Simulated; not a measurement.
Species: Ac3+. Configuration: [Rn]. Calculated with a radial shooting solver on a logarithmic mesh with Libxc functionals: Dirac Kohn-Sham, LDA (Slater exchange, Perdew-Wang correlation), spin-unpolarised, spherical densities, finite nucleus; Fermi nuclear charge, rms radius 5.6697 fm.

Normalised radial functions P(r) = r R(r) (large component), r in bohr:

r           5p1/2    6p3/2
0.001179   0.0241   0.0014
0.001845   0.0375   0.0032
0.002864   0.0591   0.0070
0.004483   0.0956   0.0152
0.00696    0.1536   0.0311
0.01089    0.2410   0.0602
0.01692    0.3428   0.1031
0.02627    0.3977   0.1454
0.04111    0.2626   0.1361
0.06383   -0.1584   0.0072
0.09991   -0.5499  -0.1853
0.1551    -0.1312  -0.1253
0.2428     0.7531   0.2380
0.377      0.1780   0.1465
0.5854    -1.2275  -0.4020
0.9162    -1.0778  -0.1265
1.423     -0.2651   0.6993
2.227     -0.0156   0.7351
3.457     -0.0001   0.2425
5.411     0.0000   0.0203

5p1/2: eigenvalue -228.56 eV, 3 radial nodes at r = 0.0555, 0.165, 0.397 bohr, <r> = 0.747 bohr, 90 % of the charge inside 1.07 bohr. 6p3/2: eigenvalue -39.533 eV, 4 radial nodes at r = 0.0649, 0.183, 0.423, 0.978 bohr, <r> = 1.98 bohr, 90 % of the charge inside 2.84 bohr.

Run time: the calculation behind this needed 0.18 s of wall time on one thread (processor not recorded).
